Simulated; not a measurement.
Nudged elastic band run: Zr$_{4}$CuS$_{8}$

The input (input.yaml):

```yaml
crystal:
  lattice:
    - [7.36, 0.0, 0.0]
    - [-3.68, 6.373947, 0.0]
    - [0.0, 0.0, 14.9]
  atoms:
    - { symbol: Zr, position: [-0.00637714, -0.01142823, 0.16862317] }
    - { symbol: S, position: [0.31741001, 0.15044163, 0.27294499] }
    - { symbol: S, position: [0.15902148, 0.31937173, 0.07178051] }
    - { symbol: Zr, position: [-0.00113986, 0.49118136, 0.16836758] }
    - { symbol: S, position: [0.32697659, 0.65527158, 0.26866068] }
    - { symbol: S, position: [0.15899995, 0.82314033, 0.07176536] }
    - { symbol: Zr, position: [0.49099808, -0.01667627, 0.16832142] }
    - { symbol: S, position: [0.83170283, 0.15044465, 0.27294355] }
    - { symbol: S, position: [0.66030624, 0.32193867, 0.07291224] }
    - { symbol: Zr, position: [0.49098884, 0.49117855, 0.16836459] }
    - { symbol: S, position: [0.83170118, 0.66473179, 0.27295158] }
    - { symbol: S, position: [0.66282145, 0.82314344, 0.07176731] }
    - { symbol: Cu, position: [0.66026655, 0.32186028, 0.29757693] }
magnetization:
  spin_polarized: true
basis:
  ecutwfc: 420.0
kpoints:
  mp_grid: { grid: [2, 2, 1] }
hamiltonian:
  xc: pbe
  dispersion: d3bj
scf:
  occupations: { method: fermi_dirac, width: 0.05 }
  lower_state_search: "off"
neb:
  images: 3
  f_tol: 0.03
  initial_path: idpp
  max_iterations: 56
  final_atoms:
    - { symbol: Zr, position: [-0.00900192, -0.01667627, 0.16832142] }
    - { symbol: S, position: [0.33170283, 0.15044465, 0.27294355] }
    - { symbol: S, position: [0.16030624, 0.32193867, 0.07291224] }
    - { symbol: Zr, position: [-0.00901116, 0.49117855, 0.16836459] }
    - { symbol: S, position: [0.33170118, 0.66473179, 0.27295158] }
    - { symbol: S, position: [0.16282145, 0.82314344, 0.07176731] }
    - { symbol: Zr, position: [0.49362286, -0.01142823, 0.16862317] }
    - { symbol: S, position: [0.81741001, 0.15044163, 0.27294499] }
    - { symbol: S, position: [0.65902148, 0.31937173, 0.07178051] }
    - { symbol: Zr, position: [0.49886014, 0.49118136, 0.16836758] }
    - { symbol: S, position: [0.82697659, 0.65527158, 0.26866068] }
    - { symbol: S, position: [0.65899995, 0.82314033, 0.07176536] }
    - { symbol: Cu, position: [1.16026655, 0.32186028, 0.29757693] }
  order_check: true
```

Launched with:

```bash
$ dft run input.yaml --threads 2 --pin off --max-ram 5120MiB --backend cpu --events-out ev --progress --plain --runs-dir out
```

Output, in part (warnings, iteration lines):

```
NEB end point (image 0): max|allowed force component| = 2.074e-2 eV/Å (the criterion of neb.relax_end_points is 1.000e-2)
NEB end point (image 4): max|allowed force component| = 2.072e-2 eV/Å (the criterion of neb.relax_end_points is 1.000e-2)
NEB iter   1: max|band force component| = 2.375e0 eV/Å  barrier→ = 1.5082 eV  barrier← = 1.5082 eV  Δτ_max = 0.2000 Å  (69 SCF iters)
NEB iter   2: max|band force component| = 1.627e0 eV/Å  barrier→ = 1.0366 eV  barrier← = 1.0366 eV  Δτ_max = 0.2000 Å  (30 SCF iters)
NEB iter   3: max|band force component| = 8.360e-1 eV/Å  barrier→ = 0.6927 eV  barrier← = 0.6927 eV  Δτ_max = 0.2000 Å  (28 SCF iters)
NEB iter   4: max|band force component| = 5.160e-1 eV/Å  barrier→ = 0.5888 eV  barrier← = 0.5888 eV  Δτ_max = 0.1682 Å  (26 SCF iters)
NEB iter   5: max|band force component| = 2.970e-1 eV/Å  barrier→ = 0.5842 eV  barrier← = 0.5842 eV  CI = image 1  Δτ_max = 0.0522 Å  (26 SCF iters)
NEB iter   6: max|band force component| = 1.477e-1 eV/Å  barrier→ = 0.5875 eV  barrier← = 0.5875 eV  CI = image 1  Δτ_max = 0.1140 Å  (22 SCF iters)
NEB iter   7: max|band force component| = 1.499e-1 eV/Å  barrier→ = 0.5921 eV  barrier← = 0.5921 eV  CI = image 1  Δτ_max = 0.0344 Å  (24 SCF iters)
NEB iter   8: max|band force component| = 5.567e-2 eV/Å  barrier→ = 0.5920 eV  barrier← = 0.5920 eV  CI = image 1  Δτ_max = 0.0089 Å  (22 SCF iters)
NEB iter   9: max|band force component| = 3.810e-2 eV/Å  barrier→ = 0.5918 eV  barrier← = 0.5918 eV  CI = image 1  Δτ_max = 0.0064 Å  (18 SCF iters)
NEB iter  10: max|band force component| = 1.310e-2 eV/Å  barrier→ = 0.5918 eV  barrier← = 0.5918 eV  CI = image 1  Δτ_max = 0.0000 Å  (291 SCF iters)
```

It converged. The profile has 2 maxima (images 1, 3) with wells between them (image 2): this band takes more than one step, which may be the mechanism or a detour left from its start path. By the program's own check the climbing image is a first-order saddle point (lowest curvatures found: -0.29 and 1.73 eV/Å²). Limits of this set-up: coarse k mesh, slab without dipole correction, a typed lattice constant that wasn't relaxed here.

Final band (atoms are numbered from 1 in the order of the input):

```csv
image,path coordinate (Å),energy (eV),Zr7–Cu13 (Å),S11–Cu13 (Å),Zr1–Cu13 (Å)
0,0.00,0.00,2.89,2.22,4.66
1,1.30,0.59,3.79,2.14,4.49
2,2.33,0.44,4.31,2.35,4.25
3,3.36,0.57,4.53,3.36,3.59
4,4.39,0.00,4.66,4.27,2.89
```

Time of the run: 5.7 min on 2 threads of Intel(R) Xeon(R) Platinum 8488C (Sapphire Rapids), with other jobs on the host, peak memory 2.4 GiB.
